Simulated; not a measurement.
`OB(F)[NH][GeH3]` + `CCN` → `CC[NH][GeH3]` + `NB(O)F`  (ligand exchange at a Ge–N bond)

Computed with an electronic-structure code on PBE0-D4/def2-TZVP structures; ΔE is electronic, products minus reactants. CBS: MP2 limit from def2 TZ/QZ plus the TZ coupled-cluster correction, frozen cores. DFT in def2-TZVPP. B3LYP here is the variant with VWN-RPA as its local correlation; programs differ in this. For Ge outer-core shells are correlated without core-valence functions, which leaves a few kJ/mol of doubt a bond. Scalar relativity is left out up to krypton. Each species was taken in one conformer, which may not be the lowest.

| level | ΔE (kcal/mol) |
| --- | --- |
| PBE0-D4 | 3.3 |
| B3LYP-D4 | 3.3 |
| ωB97X-V | 3.8 |
| PBE0 | 3.4 |
| HF/def2-TZVPP | 4.5 |
| MP2/def2-TZVPP | 3.4 |
| CCSD(T)/def2-TZVPP | 3.8 |
| MP2/CBS(def2) | 2.9 |

(1) What does CCSD(T)/CBS give? (An estimate is asked.)

Largest T1 diagnostic among the species: 0.012.

## Answers

(1) The calculation gave: +3.4 kcal/mol. The listed levels differ from it by -0.1, -0.1, 0.4, 0.0, 1.1, 0.0, 0.4, -0.5 kcal/mol.

CCSD(T)/CBS has its own doubt, a few kJ/mol and more with outer-core shells, so smaller differences from it don't rank the levels.

Wall times of runs on species here: PBE0-D4/def2-TZVP vibrational analysis (3 runs), 46 to 75 s each. They ran on 2 threads of AMD EPYC 7R13 (where recorded), plus one NVIDIA H100 GPU for one of the runs. Some shared hosts and GPUs; development build.
